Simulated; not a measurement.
Reactions of C₃H₆Sn, SMILES `CC#[C][SnH3]`.

Isolated molecules relaxed with PBE0-D4/def2-TZVP; ΔE leaves out vibrations. CCSD(T)/CBS is the MP2 limit (def2-TZVPP, def2-QZVPP) plus CCSD(T) − MP2 in def2-TZVPP, frozen cores. This one scheme is used for every species. DFT in def2-TZVPP. Triplets are unrestricted, without spin–orbit coupling. Elements past krypton have def2 core potentials. For Mo, Sn outer-core shells are correlated without core-valence functions, which leaves a few kJ/mol of doubt a bond. One conformer a species, not always the lowest.

| reaction | CCSD(T)/CBS(def2) (kJ/mol) |
| --- | --- |
| `CC#[C][SnH3]` + H₂S → `CC#CS` + `[SnH4]` | 67 |
| `CC#[C][SnH3]` + `[SiH3]Cl` → `Cl[SiH2][SnH3]` + `C#CC` | -6 |
| `CC#[C][SnH3]` → `C#[C][SnH3]` + `[CH2]` (triplet) | 459 |
| `CC#[C][SnH3]` → `C1=[CH][SnH2][CH2]1` | -30 |
| `CC#[C][SnH3]` + CH₃OH → `C[O][SnH3]` + `C#CC` | ? |
| `CC#[C][SnH3]` + H₂ → `C#[C][SnH3]` + CH₄ | ? |
| `CC#[C][SnH3]` + `C=N` → `C=[N][SnH3]` + `C#CC` | 27 |
| `CC#[C][SnH3]` + `[O]=[Mo](=[O])([OH])[F]` → `C[O][Mo](=[O])(=[O])[F]` + `C#[C][SnH3]` | 65 |
| `CC#[C][SnH3]` + `O[SiH2][SiH2]CF` → `O[SiH2][SiH2][SnH3]` + `CC#CCF` | ? |
| `CC#[C][SnH3]` + `CB[SiH3]` → `[SiH3]B[CH2][SnH3]` + `C#CC` | -7 |

(1) Fill in the missing values. (An estimate is asked.)

Largest T1 diagnostic: 0.025, for `[O]=[Mo](=[O])([OH])[F]`.

Results:

(1) The calculation gave: `CC#[C][SnH3]` + CH₃OH → `C[O][SnH3]` + `C#CC`: +3.6 kJ/mol; `CC#[C][SnH3]` + H₂ → `C#[C][SnH3]` + CH₄: -44.5 kJ/mol; `CC#[C][SnH3]` + `O[SiH2][SiH2]CF` → `O[SiH2][SiH2][SnH3]` + `CC#CCF`: -19.1 kJ/mol.

Wall-clock times of runs on species here (2 to 13 atoms): PBE0-D4/def2-TZVPP single point (23 runs), 0.05 to 3.8 s each; PBE0-D4/def2-TZVP relaxation (23 runs), 0.15 to 94 s each; MP2/def2-QZVPP single point (13 runs), 14 to 76 s each; PBE0-D4/def2-TZVP vibrational analysis (20 runs), 0.15 s to 4.5 min each. They ran on 2 to 4 threads of various AMD EPYC, Arm Neoverse and Intel Xeon processors (where recorded). Some hosts were shared with other jobs. The program was a development build.
